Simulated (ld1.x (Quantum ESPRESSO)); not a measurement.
## Pseudopotential generation for Os: PAW, LDA (PZ), scalar-relativistic.

| Quantity | Value |
| --- | --- |
| Element | osmium |
| Generator | ld1.x (Quantum ESPRESSO) 7.5 |
| Type | PAW |
| Functional | LDA (PZ) |
| Relativity | scalar-relativistic |
| Frozen core | [Kr] 4d10 4f14 |
| Valence charge | 16 |
| Reference configuration | 5s2 5p6 5d6 6s2 6p0 |
| Partial waves | 5s (bound): rcut 1.30, rcutus 1.35 bohr; 6s (bound): rcut 1.30, rcutus 1.35 bohr; 5p (bound): rcut 1.55, rcutus 1.75 bohr; 6p (bound, empty): rcut 1.55, rcutus 1.75 bohr; 5d (bound): rcut 1.25, rcutus 1.70 bohr; 5d channel at 0.05 Ry: rcut 1.25, rcutus 1.70 bohr |
| Local potential | all-electron potential smoothed inside 1.00 bohr (lloc = -1) |
| Core correction | Bessel-smoothed model core inside 1.00 bohr |
| Augmentation charge | BG, radius 1.05 bohr |

All-electron outer shells of the reference configuration (LDA (PZ), scalar-relativistic, ld1.x):

```csv
shell,level (eV),outermost node (bohr),outermost maximum (bohr)
4d,-272.73,0.21,0.44
5s,-91.84,0.51,0.91
4f,-52.30,–,0.40
5p,-51.05,0.55,1.03
5d,-6.46,0.60,1.36
6s,-6.39,1.20,2.48
6p,-1.40,1.43,3.51
```

(1) Does this generation succeed?

## Answers

(1) No. ld1.x (Quantum ESPRESSO) 7.5 stopped with "new_paw_hamiltonian: negative rho": the spherical valence density built from the smooth waves and the augmentation charge turned negative at some radius.

The run behind this lasted 0.26 s of wall time on one thread (processor not recorded).
